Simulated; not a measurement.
Reactions of CH₄BFO₂ (`COB(O)F`).

Isolated molecules relaxed with PBE0-D4/def2-TZVP; ΔE leaves out vibrations. CBS: MP2 limit from def2 TZ/QZ plus the TZ coupled-cluster correction, frozen cores. This one scheme is used for every species, atoms too. No spin–orbit coupling; open shells (•) take unrestricted orbitals. Spin–orbit coupling would lower the free atoms: a little for B, C, F, O. Bonds to Br are less sure, by a few kJ/mol each and by 10 to 20 or more in all where they break to atoms, as the def2 sets lack core-valence functions. Scalar relativity is left out up to krypton. One conformer a species, not always the lowest.

(1) Order these by ΔE at CCSD(T)/CBS, lowest first. (Estimate.)
A. `COB(O)F` + silanol → `COB(O)O[SiH3]` + H–F
B. `COB(O)F` + `OBCl` → `OB(O)F` + `COBCl`
C. `COB(O)F` + `CC(C)Br` → `COB(O)C(C)C` + `FBr`
D. `COB(O)F` + H₂S → `COB(O)S` + H–F
E. `COB(O)F` → B• + C• + F• + 4 H• + 2 O•
F. `COB(O)F` + H₂S → `COB(F)S` + H₂O

Largest T1 diagnostic: 0.014, for B•.

## Answers

(1) B (-0.3 kJ/mol), A (+20.1 kJ/mol), F (+62.9 kJ/mol), D (+74.9 kJ/mol), C (+355.6 kJ/mol), E (+3881.3 kJ/mol).

Wall times of runs on species here: PBE0-D4/def2-TZVP vibrational analysis (10 runs), 0.8 s to 2.7 min each. They ran on 2 to 4 threads of AMD EPYC 7R13 or Arm Neoverse V1 (where recorded). Some shared hosts; development build.
